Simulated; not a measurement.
A search over several starts for the lowest SCF solution of Ti(NCS)(NMe2)3 (C7H18N4STi) at the given spin, in a small basis.

```yaml
crystal:
  periodic: [false, false, false]
  atoms:
    - {symbol: Ti, position_ang: [0.039470, 0.004941, 0.458092]}
    - {symbol: N, position_ang: [0.210226, 0.024867, 2.429017]}
    - {symbol: C, position_ang: [0.315295, 0.036980, 3.635759]}
    - {symbol: S, position_ang: [0.455084, 0.051517, 5.225344]}
    - {symbol: N, position_ang: [1.731907, -0.096984, -0.386140]}
    - {symbol: C, position_ang: [2.700285, 0.873338, 0.093701]}
    - {symbol: C, position_ang: [2.246726, -1.016519, -1.374196]}
    - {symbol: H, position_ang: [3.584068, 0.384200, 0.569430]}
    - {symbol: H, position_ang: [2.242609, 1.536260, 0.860974]}
    - {symbol: H, position_ang: [3.079829, 1.525825, -0.729858]}
    - {symbol: H, position_ang: [1.456367, -1.725941, -1.688219]}
    - {symbol: H, position_ang: [2.607037, -0.480797, -2.286289]}
    - {symbol: H, position_ang: [3.113272, -1.606405, -0.986597]}
    - {symbol: N, position_ang: [-0.815741, 1.568918, -0.182245]}
    - {symbol: C, position_ang: [-2.062765, 1.887002, 0.491101]}
    - {symbol: C, position_ang: [-0.408087, 2.537583, -1.173334]}
    - {symbol: H, position_ang: [-2.012816, 2.865141, 1.027298]}
    - {symbol: H, position_ang: [-2.306485, 1.111179, 1.250423]}
    - {symbol: H, position_ang: [-2.920732, 1.938088, -0.222655]}
    - {symbol: H, position_ang: [0.547551, 2.230369, -1.641283]}
    - {symbol: H, position_ang: [-1.168784, 2.640302, -1.985509]}
    - {symbol: H, position_ang: [-0.271228, 3.555683, -0.732828]}
    - {symbol: N, position_ang: [-0.977658, -1.478067, -0.136269]}
    - {symbol: C, position_ang: [-0.548725, -2.752884, 0.412200]}
    - {symbol: C, position_ang: [-2.147208, -1.553894, -0.980526]}
    - {symbol: H, position_ang: [-1.341236, -3.228452, 1.038583]}
    - {symbol: H, position_ang: [0.343639, -2.618456, 1.062909]}
    - {symbol: H, position_ang: [-0.272182, -3.479812, -0.389734]}
    - {symbol: H, position_ang: [-2.415338, -0.547643, -1.357599]}
    - {symbol: H, position_ang: [-1.974217, -2.215194, -1.864555]}
    - {symbol: H, position_ang: [-3.030200, -1.971135, -0.437003]}
basis:
  gaussian: {orbitals: def2-SVP, initial_orbitals: start.molden}
hamiltonian: {xc: pbe0, dispersion: d4}
output: {orbitals: {seedname: orbitals}}
```

The file start.molden holds the orbitals of an earlier run on this structure, at another level or in another basis.

```sh
$ dft run in.yaml --threads 2 --pin off --events-out ev --progress --plain --max-ram 31744MiB --backend cuda --devices 0, --max-vram 18GiB
```

Shortened log:

```
Functional definition: PBE0
3501 factors; their error is unknown
mean field evaluation 1: about -47424.6745 eV, gradient 1.2e1 eV
mean field evaluation 2: about -47424.9785 eV, gradient 4.3e-1 eV
mean field evaluation 4: about -47425.0579 eV, gradient 6.2e-3 eV
mean field evaluation 8: about -47425.0579 eV, gradient 1.7e-5 eV
mean field evaluation 16: about -47424.9787 eV, gradient 5.9e-1 eV
mean field -47425.05794380 eV, -1742.8387335757 hartree, gradient 1.7e-5 eV, S^2 0.000000; 1 other end points of the search recorded, 0 dependent functions left out
reference -47425.05798816 eV, -1742.8387352061 hartree; 63, 63 occupied and 230, 230 virtual orbitals, 3501 factors
Total energy: -47425.90258488 eV, -1742.8697735631 hartree
```

Hardware: 2 threads of AMD EPYC 7R13 on a shared host and a share (18 GiB) of an NVIDIA H100 80GB HBM3. Wall time 2.8 s.
